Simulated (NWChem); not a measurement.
Species: InH2OF3; SMILES of its parts O.[F][In]([F])[F]

```xyz
7

In    -0.1111    -0.1864     0.0389
F     -0.9262     0.4750     1.6814
F      0.8226    -1.8856    -0.0301
F     -0.7345     0.6496    -1.6373
O      1.2927     1.5854    -0.2173
H      0.8315     1.8897    -1.0224
H      1.1682     2.2756     0.4494
```
Atoms are numbered in this order, from 1.

Computed with NWChem. STO-3G and 3-21G are far too small for this property and stand as cheap habits. All runs use the structure optimised with PBE0/def2-SVP (def2 core potentials past Kr). B3LYP is NWChem's, with the RPA form of VWN correlation. Field at 589 nm.

Problem. What does the run give for B3LYP/STO-3G (all-electron, non-relativistic)? Quantities: isotropic polarisability (bohr³); anisotropy (bohr³).

Solution. 
- isotropic polarisability (bohr³) = 21.2
- anisotropy (bohr³) = 7.2
